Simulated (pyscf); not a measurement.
Structures and frequencies: ωB97X-D3(BJ)/def2-SVP in PySCF. MP2 and CC: frozen core, UHF for open shells. ΔMP2 is the change of the MP2 total energy from the triple- to the quadruple-zeta basis.

Task: PBE/def2-TZVP puts the barrier of HO–CH₂–AlH₂ → H₃C–O–AlH₂ (concerted two-bond exchange; singlet surface; Al–C, H–O broken, C–H, Al–O formed) at 166.6 kJ/mol and the reaction energy at -131.8 kJ/mol, from the reactant's lowest minimum found. What do PBE0-D3(BJ)/def2-TZVP, M06-2X/def2-TZVP, CCSD(T)/def2-TZVPP + ΔMP2(QZVPP) give on the same structures?

Result: PBE0-D3(BJ): ΔE‡ = 185.5 kJ/mol, ΔE = -133.2 kJ/mol; M06-2X: ΔE‡ = 190.2 kJ/mol, ΔE = -137.8 kJ/mol; CCSD(T): ΔE‡ = 197.0 kJ/mol, ΔE = -134.5 kJ/mol. PBE's barrier lies under all of them, by 18.9 to 30.4 kJ/mol. Its reaction energy lies over all of them, by 1.4 to 6.0 kJ/mol. Low barriers are usual for a GGA, whose delocalisation error favours stretched bonds. On the product side the descent ends in a point that may be a rotor saddle (no frequency run), 8.9 kJ/mol over the lowest minimum found and 320.6 kJ/mol under the saddle at ωB97X-D3(BJ)/def2-TZVP. What is counted as formed (Al–O) is already present as a longer contact within the reactant molecule. HO–CH₂–AlH₂ is closed by a dative Al–O contact. HO–CH₂–AlH₂ lies 237.5 kJ/mol over its isomer H₃C–AlH–OH (electronic energy, ωB97M-D3(BJ)/def2-TZVP). H₃C–O–AlH₂ lies 102.4 kJ/mol over its isomer H₃C–AlH–OH (electronic energy, ωB97M-D3(BJ)/def2-TZVP). This is the saddle that the search found; another between the same sides may lie lower. The CCSD(T) − MP2 part came from the unnamed code, without density fitting, on the same reference.
